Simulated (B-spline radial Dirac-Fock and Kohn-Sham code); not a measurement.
**What relativity does to the binding energies of Th¹⁹⁺**

System: the Th¹⁹⁺ ion in the configuration [Xe] 4f14 5d3.

Both columns are ΔSCF binding energies of the configuration average from a B-spline atomic structure program: non-relativistic Hartree-Fock with a point nucleus, and Dirac-Fock with a finite nucleus and the Coulomb interaction alone, averaged over the two j levels with weights 2j+1.

| shell | Hartree-Fock (eV) | Dirac-Fock (eV) | shift (eV) | shift (%) |
| --- | --- | --- | --- | --- |
| 1s | 96953.2 | 110745.0 | +13791.84 | +14.23 |
| 2s | 17198.4 | 20989.3 | +3790.83 | +22.04 |
| 2p | 16613.8 | 17916.6 | +1302.79 | +7.84 |
| 3s | 4648.1 | 5621.7 | +973.56 | +20.95 |
| 3p | 4364.6 | 4738.7 | +374.03 | +8.57 |
| 3d | 3840.8 | 3814.9 | -25.93 | -0.68 |
| 4s | 1477.4 | 1741.6 | +264.21 | +17.88 |
| 4p | 1346.3 | 1444.0 | +97.63 | +7.25 |
| 4d | 1103.6 | 1095.1 | -8.47 | -0.77 |
| 4f | 769.2 | 738.0 | -31.18 | -4.05 |
| 5s | 598.7 | 669.7 | +71.04 | +11.86 |
| 5p | 541.3 | 566.0 | +24.71 | +4.56 |
| 5d | 449.2 | 446.4 | -2.85 | -0.64 |

Relativity binds 1s, 2s, 2p, 3s, 3p, 4s, 4p, 5s, 5p more strongly, among those listed most of all 2s in relative terms, and 3d, 4d, 4f, 5d more weakly, because the contracted s and p shells screen the nucleus better.

Values without a named source are computed, but for edge energies of neutral atoms, which are taken from tables.
